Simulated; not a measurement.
Born–Oppenheimer molecular dynamics of C2H7NOSi (12 atoms, charge 0, multiplicity 1). It starts from a relaxed structure.

Computed with an electronic-structure code, RKS revPBE-D4/STO-3G.

```json
{
  "ensemble": "NVE (velocity Verlet)",
  "time step": "0.25 fs",
  "steps asked": "400",
  "starting velocities drawn for": "400 K",
  "masses": "H 2.014 u",
  "seed": "400005"
}
```

Frames 2.5 fs apart, positions in Å, forces in eV/Å.

Velocities at 60.0 fs (Å/ps):

```
C -0.34 4.18 2.64
C 0.59 -3.05 8.56
O -0.46 -2.49 -2.49
N -2.36 -0.66 2.24
Si 1.54 1.31 -2.58
H 2.94 3.17 -15.94
H -9.46 12.09 -7.97
H 8.53 6.01 -4.78
H -9.05 6.54 0.88
H -1.38 1.77 10.70
H -2.63 -22.17 5.28
H 8.15 -8.03 -14.86
```

```xyz
12
Properties=species:S:1:pos:R:3:forces:R:3 time_fs=60.0 energy_less_start_eV=0.226 T=226
C -1.451 0.772 0.481 1.15 1.11 -0.92
C -0.620 -0.266 0.826 -1.21 1.56 -0.10
O -1.041 -1.284 1.723 0.47 -0.55 -0.03
N 0.710 -0.463 0.320 0.74 -0.13 -1.18
Si 1.140 0.184 -1.309 -0.37 1.31 -0.14
H -2.491 0.840 0.801 -0.31 -0.15 0.14
H -1.050 1.663 -0.126 -0.58 -1.45 0.89
H -0.238 -1.934 1.536 -0.35 -0.13 0.33
H 1.432 -0.278 1.058 0.28 0.03 0.31
H 1.257 1.681 -1.504 -0.07 -0.96 0.57
H 0.054 -0.172 -2.228 0.33 -0.35 0.18
H 2.462 -0.333 -1.638 -0.08 -0.29 -0.04
12
Properties=species:S:1:pos:R:3:forces:R:3 time_fs=62.5 energy_less_start_eV=0.222 T=228
C -1.448 0.784 0.485 1.39 0.34 -0.66
C -0.622 -0.269 0.847 -1.43 2.64 -1.05
O -1.041 -1.292 1.717 0.38 -0.81 0.25
N 0.705 -0.465 0.323 0.81 -0.16 -1.12
Si 1.144 0.188 -1.316 -0.14 0.35 0.03
H -2.491 0.846 0.765 -0.67 -0.19 0.35
H -1.081 1.670 -0.131 -0.19 -1.31 0.77
H -0.223 -1.921 1.530 -0.36 -0.22 0.36
H 1.415 -0.261 1.065 0.46 0.05 0.33
H 1.253 1.672 -1.470 -0.06 -0.64 0.36
H 0.053 -0.231 -2.212 0.43 -0.08 0.19
H 2.478 -0.356 -1.675 -0.62 0.03 0.19
12
Properties=species:S:1:pos:R:3:forces:R:3 time_fs=65.0 energy_less_start_eV=0.183 T=258
C -1.439 0.799 0.487 -0.42 -1.12 0.64
C -0.630 -0.258 0.862 -0.73 2.35 -1.48
O -1.040 -1.302 1.711 -0.04 -0.45 0.36
N 0.705 -0.468 0.321 0.93 -0.05 -0.39
Si 1.147 0.193 -1.322 -0.05 -0.85 0.35
H -2.509 0.846 0.739 0.05 -0.24 0.27
H -1.117 1.642 -0.117 0.64 0.18 -0.29
H -0.217 -1.915 1.533 -0.07 -0.33 0.21
H 1.410 -0.243 1.081 0.14 -0.05 -0.15
H 1.246 1.645 -1.425 -0.03 0.14 0.10
H 0.064 -0.293 -2.191 0.36 0.16 0.08
H 2.477 -0.378 -1.706 -0.79 0.25 0.32
12
Properties=species:S:1:pos:R:3:forces:R:3 time_fs=67.5 energy_less_start_eV=0.249 T=207
C -1.433 0.807 0.491 -2.23 -1.62 1.38
C -0.643 -0.237 0.870 0.57 0.70 -1.24
O -1.039 -1.314 1.707 -0.39 0.25 0.22
N 0.708 -0.470 0.318 0.74 0.12 0.31
Si 1.150 0.196 -1.328 -0.20 -1.69 0.77
H -2.525 0.838 0.720 0.66 -0.21 0.20
H -1.134 1.619 -0.110 1.15 1.37 -1.14
H -0.214 -1.919 1.543 0.19 -0.27 0.00
H 1.411 -0.226 1.093 -0.14 -0.12 -0.54
H 1.239 1.622 -1.377 0.00 0.88 -0.13
H 0.086 -0.350 -2.167 0.13 0.32 -0.14
H 2.453 -0.393 -1.728 -0.49 0.28 0.30
12
Properties=species:S:1:pos:R:3:forces:R:3 time_fs=70.0 energy_less_start_eV=0.257 T=201
C -1.436 0.809 0.501 -2.12 0.41 0.02
C -0.652 -0.212 0.872 1.86 -1.48 -0.59
O -1.039 -1.325 1.704 -0.34 0.76 -0.05
N 0.714 -0.472 0.315 0.17 0.23 0.46
Si 1.153 0.196 -1.332 -0.59 -1.51 1.21
H -2.524 0.825 0.708 0.32 -0.09 0.29
H -1.120 1.630 -0.133 0.61 0.31 -0.28
H -0.205 -1.929 1.552 0.11 0.05 -0.14
H 1.407 -0.213 1.091 -0.04 -0.06 -0.43
H 1.232 1.623 -1.332 0.00 0.87 -0.29
H 0.112 -0.398 -2.148 -0.16 0.40 -0.35
H 2.415 -0.400 -1.741 0.19 0.12 0.16
12
Properties=species:S:1:pos:R:3:forces:R:3 time_fs=72.5 energy_less_start_eV=0.343 T=135
C -1.450 0.813 0.512 -0.40 1.93 -1.46
C -0.652 -0.195 0.871 2.17 -2.62 -0.15
O -1.041 -1.334 1.701 -0.02 1.00 -0.31
N 0.721 -0.474 0.315 -0.48 0.23 0.15
Si 1.154 0.193 -1.334 -1.02 -0.58 1.50
H -2.515 0.809 0.705 -0.65 0.06 0.43
H -1.089 1.650 -0.164 -0.25 -0.97 0.86
H -0.195 -1.938 1.559 -0.16 0.36 -0.16
H 1.404 -0.201 1.076 0.33 0.08 0.02
H 1.225 1.649 -1.296 -0.03 0.15 -0.41
H 0.133 -0.434 -2.139 -0.36 0.45 -0.47
H 2.383 -0.404 -1.750 0.86 -0.08 0.00
12
Properties=species:S:1:pos:R:3:forces:R:3 time_fs=75.0 energy_less_start_eV=0.374 T=111
C -1.466 0.826 0.515 1.12 1.01 -1.36
C -0.642 -0.190 0.869 1.10 -2.08 -0.15
O -1.043 -1.338 1.696 0.22 1.15 -0.48
N 0.726 -0.474 0.315 -0.62 0.22 -0.03
Si 1.153 0.189 -1.332 -1.08 0.14 1.38
H -2.524 0.795 0.715 -0.87 0.19 0.37
H -1.063 1.644 -0.171 -0.66 -0.99 1.02
H -0.188 -1.938 1.560 -0.26 0.39 -0.13
H 1.410 -0.187 1.061 0.49 0.12 0.27
H 1.216 1.679 -1.272 -0.05 -0.62 -0.49
H 0.143 -0.456 -2.143 -0.36 0.53 -0.41
H 2.375 -0.410 -1.758 0.97 -0.06 0.01
12
Properties=species:S:1:pos:R:3:forces:R:3 time_fs=77.5 energy_less_start_eV=0.326 T=148
C -1.476 0.842 0.513 0.98 -1.51 0.18
C -0.627 -0.195 0.866 -0.55 -0.70 -0.33
O -1.044 -1.339 1.690 0.21 1.30 -0.53
N 0.728 -0.474 0.316 -0.06 0.27 0.22
Si 1.150 0.184 -1.327 -0.67 0.17 0.83
H -2.555 0.787 0.734 0.20 0.32 0.07
H -1.056 1.612 -0.150 -0.39 0.20 0.11
H -0.188 -1.926 1.557 -0.07 0.11 -0.08
H 1.429 -0.170 1.053 0.17 -0.04 0.03
H 1.207 1.691 -1.262 -0.05 -0.95 -0.50
H 0.143 -0.462 -2.160 -0.20 0.62 -0.22
H 2.395 -0.417 -1.765 0.43 0.20 0.22
12
Properties=species:S:1:pos:R:3:forces:R:3 time_fs=80.0 energy_less_start_eV=0.373 T=112
C -1.483 0.852 0.511 0.36 -3.58 1.65
C -0.614 -0.203 0.862 -1.76 0.48 -0.42
O -1.044 -1.334 1.682 0.10 1.28 -0.46
N 0.731 -0.472 0.317 0.58 0.31 0.48
Si 1.146 0.180 -1.321 -0.13 -0.28 0.15
H -2.581 0.788 0.756 1.11 0.38 -0.20
H -1.059 1.587 -0.127 0.13 1.46 -0.92
H -0.191 -1.911 1.552 0.16 -0.21 -0.02
H 1.453 -0.154 1.045 -0.26 -0.22 -0.25
H 1.195 1.677 -1.267 -0.03 -0.73 -0.44
H 0.138 -0.450 -2.183 0.00 0.65 0.00
H 2.427 -0.418 -1.765 -0.26 0.47 0.44
12
Properties=species:S:1:pos:R:3:forces:R:3 time_fs=82.5 energy_less_start_eV=0.282 T=182
C -1.486 0.845 0.517 1.03 -2.83 0.99
C -0.610 -0.210 0.855 -1.96 0.94 -0.39
O -1.043 -1.325 1.672 0.16 0.87 -0.28
N 0.735 -0.469 0.320 0.63 0.22 0.33
Si 1.141 0.175 -1.315 0.20 -0.88 -0.31
H -2.576 0.800 0.773 0.90 0.26 -0.15
H -1.061 1.599 -0.128 -0.17 0.87 -0.41
H -0.189 -1.902 1.547 0.10 -0.26 0.04
H 1.470 -0.144 1.032 -0.36 -0.21 -0.14
H 1.183 1.641 -1.286 0.01 -0.06 -0.33
H 0.132 -0.419 -2.206 0.11 0.54 0.14
H 2.452 -0.405 -1.753 -0.65 0.53 0.51
12
Properties=species:S:1:pos:R:3:forces:R:3 time_fs=85.0 energy_less_start_eV=0.174 T=265
C -1.485 0.824 0.527 2.05 -0.32 -0.80
C -0.615 -0.212 0.847 -1.04 0.57 -0.23
O -1.042 -1.312 1.661 0.30 0.17 0.00
N 0.742 -0.465 0.325 0.02 0.02 -0.14
Si 1.137 0.169 -1.308 0.22 -1.16 -0.43
H -2.547 0.819 0.786 -0.12 0.03 0.16
H -1.069 1.636 -0.138 -0.70 -0.60 0.74
H -0.185 -1.900 1.543 -0.19 -0.03 0.06
H 1.477 -0.140 1.014 -0.10 -0.01 0.31
H 1.172 1.604 -1.313 0.05 0.70 -0.21
H 0.129 -0.372 -2.225 0.08 0.29 0.15
H 2.459 -0.377 -1.726 -0.56 0.35 0.40
12
Properties=species:S:1:pos:R:3:forces:R:3 time_fs=87.5 energy_less_start_eV=0.167 T=271
C -1.474 0.801 0.534 1.30 1.84 -1.76
C -0.625 -0.211 0.837 0.61 -0.43 0.02
O -1.040 -1.299 1.650 0.19 -0.42 0.34
N 0.749 -0.461 0.329 -0.62 -0.17 -0.47
Si 1.133 0.160 -1.303 -0.06 -0.62 -0.30
H -2.520 0.840 0.803 -0.63 -0.18 0.37
H -1.096 1.657 -0.129 -0.57 -1.17 1.03
H -0.186 -1.899 1.540 -0.31 0.14 0.03
H 1.481 -0.136 1.006 0.11 0.17 0.63
H 1.161 1.587 -1.348 0.06 0.92 -0.08
H 0.128 -0.316 -2.240 -0.05 -0.06 0.05
H 2.450 -0.339 -1.687 -0.03 -0.02 0.14
```

Of the whole run (100 fs, mean temperature of the second half 189 K): The conserved energy stayed within 0.032 meV per atom of its start (net change 0.028 meV per atom), so the integration is sound. The temperature averaged 0.47 of the 400 K drawn at the start: a run that starts near a minimum puts about half its kinetic energy into the potential. A run of 0.1 ps of so small a system gives no equilibrium averages. Limits of this set-up: minimal basis.

The run took 11 min on 1 thread of Arm Neoverse V1, on a shared host, peak memory 0.083 GiB.
